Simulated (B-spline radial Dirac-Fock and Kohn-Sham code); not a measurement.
## Ionisation energies of hassium ions, computed and tabulated

The computed values come from a radial finite-basis atomic code: ΔSCF Dirac-Fock with Breit, self-energy and vacuum polarisation, finite nucleus, configuration average. Each value is the difference of the configuration-average energies of two neighbouring ions in their tabulated ground configurations. Electron correlation is not included. NIST's values refer to the lowest levels; many for high charge states are themselves semi-empirical or theoretical. Where a p, d or f shell is open in either ion the computed value averages over both j values and all terms, while the table refers to the lowest levels; that difference holds spin-orbit splitting (largest in heavy or highly charged ions), term energies where several electrons share open shells, and correlation, and it can reach 10 % or more.

```
  ion  configuration  computed (eV)  NIST (eV)         kind  NIST − computed (eV)
Hs³¹⁺  [Xe] 4f14 5d9         1034.2   1020 ± 4  theoretical                -14.20
Hs³²⁺  [Xe] 4f14 5d8         1073.5   1060 ± 4  theoretical                -13.46
Hs³³⁺  [Xe] 4f14 5d7         1113.1   1101 ± 5  theoretical                -12.10
Hs³⁴⁺  [Xe] 4f14 5d6         1153.1   1140 ± 5  theoretical                -13.13
Hs³⁵⁺  [Xe] 4f14 5d5         1193.5   1180 ± 5  theoretical                -13.53
Hs³⁶⁺  [Xe] 4f14 5d4         1234.3   1253 ± 5  theoretical                +18.69
Hs³⁷⁺  [Xe] 4f14 5d3         1275.5   1294 ± 4  theoretical                +18.53
Hs³⁸⁺  [Xe] 4f14 5d2         1317.0   1338 ± 4  theoretical                +21.00
Hs⁶²⁺      [Kr] 4d10         4389.2  4339 ± 15  theoretical                -50.23
Hs⁶³⁺       [Kr] 4d9         4480.0  4425 ± 19  theoretical                -55.04
Hs⁶⁴⁺       [Kr] 4d8         4571.5  4516 ± 24  theoretical                -55.49
Hs⁶⁵⁺       [Kr] 4d7         4663.6  4610 ± 30  theoretical                -53.56
```
